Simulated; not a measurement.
Results of a calculation; reference values are marked as such.
Species: Cr V. Configuration: [Ar] 3d1 4p1 (not the ground configuration). Code: a radial shooting solver on a logarithmic mesh with Libxc functionals. Model: Dirac Kohn-Sham, LDA (Slater exchange, VWN5 correlation), spin-unpolarised, spherical densities, finite nucleus; open shells fill j = l - 1/2 first; Fermi nuclear charge, rms radius 3.6452 fm.

Radial electron density D(r) = 4 pi r^2 rho(r):

```
   r/bohr * D(r) (the largest magnitude, 31.5, reaches the edge; | marks zero)
 0.005934 |     *
 0.006744 |      *
 0.007665 |        *
 0.008781 |          *
 0.009981 |            *
  0.01134 |               *
  0.01289 |                  *
  0.01477 |                      *
  0.01679 |                          *
  0.01908 |                              *
  0.02169 |                                  *
  0.02484 |                                      *
  0.02824 |                                          *
  0.03209 |                                             *
  0.03648 |                                                *
  0.04146 |                                                 *
   0.0475 |                                                 *
  0.05398 |                                                *
  0.06135 |                                             *
  0.06973 |                                           *
  0.07989 |                                        *
   0.0908 |                                      *
   0.1032 |                                      *
   0.1173 |                                        *
   0.1344 |                                           *
   0.1527 |                                                *
   0.1736 |                                                    *
   0.1973 |                                                      *
    0.226 |                                                     *
   0.2569 |                                                *
    0.292 |                                        *
   0.3318 |                                *
   0.3802 |                       *
   0.4321 |                  *
   0.4911 |                *
   0.5582 |                 *
   0.6344 |                   *
   0.7268 |                    *
    0.826 |                    *
   0.9388 |                 *
    1.067 |             *
    1.222 |        *
    1.389 |     *
    1.579 |  *
    1.795 | *
    2.056 |*
    2.337 |*
    2.656 |*
    3.019 |*
    3.459 *
    3.931 *
    4.468 *
    5.078 *
    5.818 *
    6.612 *
```

D(r) has 3 maxima, at r = 0.0442, 0.202, 0.744 bohr, and minima at 0.0976, 0.499 bohr, inside which lie 2.12, 10.46 electrons.

Timing: the run behind this needed 0.12 s of wall time on one thread (processor not recorded).
